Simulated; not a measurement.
Results of a calculation; reference values are marked as such.
All-electron atom: Th I in [Rn] 6d2 7s1 7p1 (not the ground configuration). Code: a radial shooting solver on a logarithmic mesh with Libxc functionals. Model: Dirac Kohn-Sham, exchange-only B88, spin-unpolarised, spherical densities, finite nucleus; open shells are shared between the two j in proportion to 2j + 1; Fermi nuclear charge, rms radius 5.7848 fm.

Spin-orbit splittings of the eigenvalues, e(l+1/2) - e(l-1/2), with zeta = 2 splitting/(2l+1) and mean radii in bohr:

| shell | occ. | splitting (eV) | zeta (eV) | <r> j=l-1/2 | <r> j=l+1/2 |
|---|---|---|---|---|---|
| 2p | 6 | 3433 | 2289 | 0.04745 | 0.05741 |
| 3p | 6 | 786.3 | 524.2 | 0.1430 | 0.1610 |
| 3d | 10 | 161.4 | 64.56 | 0.1390 | 0.1443 |
| 4p | 6 | 202.7 | 135.1 | 0.3303 | 0.3664 |
| 4d | 10 | 37.49 | 15.00 | 0.3643 | 0.3753 |
| 4f | 14 | 9.557 | 2.731 | 0.3677 | 0.3732 |
| 5p | 6 | 46.47 | 30.98 | 0.7287 | 0.8079 |
| 5d | 10 | 6.835 | 2.734 | 0.9140 | 0.9425 |
| 6p | 6 | 7.842 | 5.228 | 1.720 | 1.945 |
| 6d | 2 | 0.5380 | 0.2152 | 3.013 | 3.181 |
| 7p | 1 | 0.5934 | 0.3956 | 5.353 | 6.331 |

Time and hardware: the run behind this took 0.18 s on one thread (processor not recorded).
